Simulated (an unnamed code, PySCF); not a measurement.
Two spin states of each member, CXY, Y = hydroxy. Isolated molecules, 0 K electronic values unless said otherwise. Strings in code marks are SMILES.

Quantity: adiabatic spin-state energy, in kJ/mol. Each state is taken in a single conformer, at its own geometry. Coupled cluster starts from unrestricted HF for open shells and from restricted HF for singlets.

Level 1: frozen-core CCSDT(Q)/6-31g // PBE0-D3(BJ)/def2-TZVP (unnamed code)
Level 2: BLYP/cc-pVTZ // PBE0-D3(BJ)/def2-TZVP (unnamed code)
Level 3: PBE/cc-pVTZ // PBE0-D3(BJ)/def2-TZVP (unnamed code)
Level 4: frozen-core MP2/6-31G* // PBE0-D3(BJ)/def2-TZVP (PySCF)

```json
[
 {"species": "`N[C]O`: multiplicity 3 minus multiplicity 1", "level 1": "[?]", "level 2": "[?]", "level 3": "227.7", "level 4": "235.4"},
 {"species": "`B[C]O`: multiplicity 3 minus multiplicity 1", "level 1": "64.3", "level 2": "[?]", "level 3": "87.9", "level 4": "69.7"},
 {"species": "`O[C]S`: multiplicity 3 minus multiplicity 1", "level 1": "[?]", "level 2": "142.0", "level 3": "134.3", "level 4": "132.0"},
 {"species": "`[CH]O`: multiplicity 3 minus multiplicity 1", "level 1": "40.24", "level 2": "85.8", "level 3": "72.7", "level 4": "66.3"},
 {"species": "`O[C]O`: multiplicity 3 minus multiplicity 1", "level 1": "[?]", "level 2": "236.6", "level 3": "228.2", "level 4": "234.7"}
]
```

### Question
Fill in the missing entries.

### Answer

- `N[C]O`: multiplicity 3 minus multiplicity 1, level 1: 218.6
- `N[C]O`: multiplicity 3 minus multiplicity 1, level 2: 235.7
- `B[C]O`: multiplicity 3 minus multiplicity 1, level 2: 89.9
- `O[C]S`: multiplicity 3 minus multiplicity 1, level 1: 104.3
- `O[C]O`: multiplicity 3 minus multiplicity 1, level 1: 196.4
